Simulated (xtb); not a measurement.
Calculation: GFN2-xTB (xtb 6.7.1).

```
xtb start.xyz --ohess tight --gfn 2 --chrg 0 --uhf 0 --iterations 400

# start.xyz
12

Si     1.671973     0.086294     0.115339
C     -0.124433    -0.208814     0.561108
C     -1.182584     0.707993     0.006255
C     -1.074960    -0.705831    -0.496036
H      1.783158     0.589588    -1.277595
H      2.437195    -1.179982     0.229193
H      2.264498     1.088724     1.035133
H     -0.260706    -0.577800     1.570521
H     -2.025325     0.954850     0.644130
H     -0.911471     1.506073    -0.677288
H     -0.731949    -0.852261    -1.515136
H     -1.845397    -1.408834    -0.195623
```

Output:

```
[...]
         ::.................................................::
         :: SCC energy               -12.377344739022 Eh    ::
         :: -> isotropic ES            0.012648455944 Eh    ::
         :: -> anisotropic ES          0.005011598075 Eh    ::
         :: -> anisotropic XC          0.007957372942 Eh    ::
         :: -> dispersion             -0.006488356879 Eh    ::
         :: repulsion energy           0.180003720772 Eh    ::
         :: add. restraining           0.000000000000 Eh    ::
         :: total charge              -0.000000000000 e     ::
         :::::::::::::::::::::::::::::::::::::::::::::::::::::

           -------------------------------------------------
          |                Numerical Hessian                |
           -------------------------------------------------
step length          :   0.00500
SCC accuracy         :   0.30000
Hessian scale factor :   1.00000
frozen atoms in %    :   0.00000    0
RMS gradient         :   0.00022
estimated CPU  time      0.00 min
estimated wall time      0.00 min

writing file <hessian>.

 projected vibrational frequencies (cm⁻¹)
eigval :       -0.00    -0.00    -0.00     0.00     0.00     0.00
eigval :       79.27   235.17   258.13   533.30   551.91   672.18
eigval :      780.64   789.04   794.82   810.52   846.33   959.39
eigval :     1004.63  1024.64  1069.94  1071.60  1112.00  1160.07
eigval :     1246.13  1350.14  1451.52  1492.05  2249.45  2249.78
eigval :     2254.08  3022.93  3072.94  3077.85  3079.96  3093.90
           -------------------------------------------------
          |                Property Printout                |
           -------------------------------------------------

    * Orbital Energies and Occupations

         #    Occupation            Energy/Eh            Energy/eV
      -------------------------------------------------------------
         1        2.0000           -0.7186083             -19.5543
         2        2.0000           -0.6298593             -17.1393
         3        2.0000           -0.5611476             -15.2696
         4        2.0000           -0.5465720             -14.8730
         5        2.0000           -0.5147296             -14.0065
         6        2.0000           -0.4837701             -13.1641
         7        2.0000           -0.4448372             -12.1046
         8        2.0000           -0.4327552             -11.7759
         9        2.0000           -0.4295277             -11.6880
        10        2.0000           -0.4191039             -11.4044
        11        2.0000           -0.4088411             -11.1251
        12        2.0000           -0.3952044             -10.7541 (HOMO)
        13                         -0.1762506              -4.7960 (LUMO)
        14                         -0.1715740              -4.6688
        15                         -0.1715721              -4.6687
        16                         -0.1047804              -2.8512
        17                         -0.0721574              -1.9635
        18                         -0.0000259              -0.0007
        19                          0.1220479               3.3211
        20                          0.1430022               3.8913
        21                          0.1618690               4.4047
        22                          0.2292186               6.2374
        23                          0.3098991               8.4328
       ...                                ...                  ...
        29                          0.6990630              19.0225
      -------------------------------------------------------------
                  HL-Gap            0.2189538 Eh            5.9580 eV
             Fermi-level           -0.2857275 Eh           -7.7750 eV

     #   Z          covCN         q      C6AA      α(0)
     1  14 Si       3.643     0.441    99.042    19.084
     2   6 C        3.756    -0.124    22.927     6.827
     3   6 C        3.811    -0.061    21.655     6.624
     4   6 C        3.811    -0.061    21.655     6.624
     5   1 H        0.918    -0.100     5.556     3.687
     6   1 H        0.918    -0.102     5.628     3.710
     7   1 H        0.918    -0.102     5.628     3.710
     8   1 H        0.925     0.013     2.838     2.634
     9   1 H        0.926     0.026     2.646     2.544
    10   1 H        0.926     0.021     2.720     2.579
    11   1 H        0.926     0.021     2.720     2.579
    12   1 H        0.926     0.026     2.646     2.544

 Mol. C6AA /au·bohr⁶  :       1529.152560
 Mol. C8AA /au·bohr⁸  :      44667.692615
 Mol. α(0) /au        :         63.146162

Wiberg/Mayer (AO) data.
largest (>0.10) Wiberg bond orders for each atom

 ---------------------------------------------------------------------------
     #   Z sym  total        # sym  WBO       # sym  WBO       # sym  WBO
 ---------------------------------------------------------------------------
     1  14 Si   3.634 --     2 C    0.905     5 H    0.899     7 H    0.897
                             6 H    0.897
     2   6 C    3.924 --     8 H    0.982     3 C    0.977     4 C    0.977
                             1 Si   0.905
     3   6 C    3.950 --     4 C    0.993    10 H    0.985     9 H    0.980
                             2 C    0.977
     4   6 C    3.950 --     3 C    0.993    11 H    0.985    12 H    0.980
                             2 C    0.977
     5   1 H    0.990 --     1 Si   0.899
     6   1 H    0.990 --     1 Si   0.897
     7   1 H    0.990 --     1 Si   0.897
     8   1 H    1.000 --     2 C    0.982
     9   1 H    0.999 --     3 C    0.980
    10   1 H    1.000 --     3 C    0.985
    11   1 H    1.000 --     4 C    0.985
    12   1 H    0.999 --     4 C    0.980
 ---------------------------------------------------------------------------

Topologies differ in total number of bonds
Writing topology from bond orders to xtbtopo.mol

molecular dipole:
                 x           y           z       tot (Debye)
 q only:        0.202       0.018      -0.007
   full:       -0.107      -0.019       0.031       0.286
molecular quadrupole (traceless):
                xx          xy          yy          xz          yz          zz
 q only:        0.394       0.053      -0.179      -0.026       0.011      -0.215
  q+dip:       -1.318       0.308       0.113      -1.126      -0.552       1.206
   full:       -0.446       0.289      -0.225      -0.824      -0.445       0.671

           -------------------------------------------------
          |                Geometry Summary                 |
           -------------------------------------------------

      molecular mass/u    :       72.1812324
   center of mass at/Å    :        0.2709943       0.0028454       0.0500490
  moments of inertia/u·Å² :        0.3553236E+02   0.1432801E+03   0.1530485E+03
rotational constants/cm⁻¹ :        0.4744304E+00   0.1176551E+00   0.1101457E+00

 * 12 selected distances

     #   Z          #   Z                                           value/Å
     1  14 Si       2   6 C                                       1.8816594 (max)
     2   6 C        3   6 C                                       1.5035960
     2   6 C        4   6 C                                       1.5035960
     3   6 C        4   6 C                                       1.4917205
     1  14 Si       5   1 H                                       1.4649212
     1  14 Si       6   1 H                                       1.4650833
     1  14 Si       7   1 H                                       1.4650833
     2   6 C        8   1 H                                       1.0847076
     3   6 C        9   1 H                                       1.0805602
     3   6 C       10   1 H                                       1.0801044 (min)
     4   6 C       11   1 H                                       1.0801044
     4   6 C       12   1 H                                       1.0805602

 * 4 distinct bonds (by element types)

   Z      Z             #   av. dist./Å        max./Å        min./Å
   1 H    6 C           5     1.0812074     1.0847076     1.0801044
   6 C    6 C           3     1.4996375     1.5035960     1.4917205
   1 H   14 Si          3     1.4650293     1.4650833     1.4649212
   6 C   14 Si          1     1.8816594     1.8816594     1.8816594

           -------------------------------------------------
          |               Frequency Printout                |
           -------------------------------------------------
 projected vibrational frequencies (cm⁻¹)
eigval :       -0.00    -0.00    -0.00     0.00     0.00     0.00
eigval :       79.27   235.17   258.13   533.30   551.91   672.18
eigval :      780.64   789.04   794.82   810.52   846.33   959.39
eigval :     1004.63  1024.64  1069.94  1071.60  1112.00  1160.07
eigval :     1246.13  1350.14  1451.52  1492.05  2249.45  2249.78
eigval :     2254.08  3022.93  3072.94  3077.85  3079.96  3093.90
 reduced masses (amu)
   1:  8.47   2: 13.03   3: 16.19   4: 18.79   5: 17.82   6: 15.08   7:  2.10   8:  8.40
   9: 11.73  10:  5.56  11:  4.54  12: 11.53  13:  2.08  14:  2.06  15:  4.23  16:  1.61
  17:  1.96  18: 10.74  19:  9.01  20:  3.29  21:  4.03  22:  4.23  23:  1.61  24:  4.64
  25:  4.48  26:  7.88  27:  1.98  28:  5.05  29:  2.12  30:  2.12  31:  1.28  32:  1.82
  33:  2.00  34:  1.50  35:  1.52  36:  2.11
 IR intensities (km·mol⁻¹)
   1:  0.02   2:  0.00   3:  0.01   4:  0.01   5:  0.00   6:  0.02   7:  0.04   8:  0.08
   9:  0.37  10: 54.45  11: 69.05  12: 12.10  13:175.06  14:172.24  15:450.61  16: 11.71
Molecule has the following symmetry elements: (sigma)
It seems to be the Cs point group
  17: 11.09  18:  0.10  19: 26.31  20: 15.57  21:  0.58  22:  0.24  23:  0.06  24:  0.02
  25:  1.39  26: 11.74  27:  0.06  28:  1.60  29:434.55  30:449.91  31: 81.39  32: 37.43
  33:  6.50  34: 20.51  35: 37.12  36: 83.15
 Raman intensities (Ä⁴*amu⁻¹)
   1:  0.00   2:  0.00   3:  0.00   4:  0.00   5:  0.00   6:  0.00   7:  0.00   8:  0.00
   9:  0.00  10:  0.00  11:  0.00  12:  0.00  13:  0.00  14:  0.00  15:  0.00  16:  0.00
  17:  0.00  18:  0.00  19:  0.00  20:  0.00  21:  0.00  22:  0.00  23:  0.00  24:  0.00
  25:  0.00  26:  0.00  27:  0.00  28:  0.00  29:  0.00  30:  0.00  31:  0.00  32:  0.00
  33:  0.00  34:  0.00  35:  0.00  36:  0.00
 output can be read by thermo (or use thermo option).
 writing <g98.out> molden fake output.
 recommended (thermochemical) frequency scaling factor: 1.0
           -------------------------------------------------
          |             Thermodynamic Functions             |
           -------------------------------------------------

cs  symmetry found (for desy threshold:  0.10E+00) used in thermo

          ...................................................
          :                      SETUP                      :
          :.................................................:
          :  # frequencies                          30      :
          :  # imaginary freq.                       0      :
          :  linear?                             false      :
          :  only rotor calc.                    false      :
          :  symmetry                               cs      :
          :  rotational number                       1      :
          :  scaling factor                  1.0000000      :
          :  rotor cutoff                   50.0000000 cm⁻¹ :
          :  imag. cutoff                  -20.0000000 cm⁻¹ :
          :.................................................:

    mode    ω/cm⁻¹     T·S(HO)/kcal·mol⁻¹    T·S(FR)/kcal·mol⁻¹   T·S(vib)
   ------------------------------------------------------------------------
       1     79.27    -1.16542 ( 86.33%)    -0.91946 ( 13.67%)    -1.13181
       2    235.17    -0.54833 ( 99.80%)    -0.59769 (  0.20%)    -0.54843
       3    258.13    -0.49921 ( 99.86%)    -0.57011 (  0.14%)    -0.49931
   ------------------------------------------------------------------------

   temp. (K)  partition function   enthalpy   heat capacity  entropy
                                   cal/mol     cal/K/mol   cal/K/mol   J/K/mol
 298.15  VIB   9.21                 1823.181     14.525     10.414
         ROT  0.674E+05              888.752      2.981     25.077
         INT  0.621E+06             2711.934     17.506     35.491
         TR   0.593E+27             1481.254      4.968     38.729
         TOT                        4193.1876    22.4742    74.2201   310.5369

       T/K    H(0)-H(T)+PV         H(T)/Eh          T*S/Eh         G(T)/Eh
   ------------------------------------------------------------------------
    298.15    0.668227E-02    0.100986E+00    0.352644E-01    0.657211E-01
   ------------------------------------------------------------------------

         :::::::::::::::::::::::::::::::::::::::::::::::::::::
         ::                  THERMODYNAMIC                  ::
         :::::::::::::::::::::::::::::::::::::::::::::::::::::
         :: total free energy         -12.131619878580 Eh   ::
         ::.................................................::
         :: total energy              -12.197341018252 Eh   ::
         :: zero point energy           0.094303231613 Eh   ::
         :: G(RRHO) w/o ZPVE           -0.028582091941 Eh   ::
         :: G(RRHO) contrib.            0.065721139672 Eh   ::
         :::::::::::::::::::::::::::::::::::::::::::::::::::::

optimized geometry written to: xtbopt.xyz

           -------------------------------------------------
          | TOTAL ENERGY              -12.197341018252 Eh   |
          | TOTAL ENTHALPY            -12.096355516810 Eh   |
          | TOTAL FREE ENERGY         -12.131619878580 Eh   |
          | GRADIENT NORM               0.000224818305 Eh/α |
          | HOMO-LUMO GAP               5.958036501435 eV   |
           -------------------------------------------------

------------------------------------------------------------------------
```

Cost: very roughly 0.4 core-seconds.
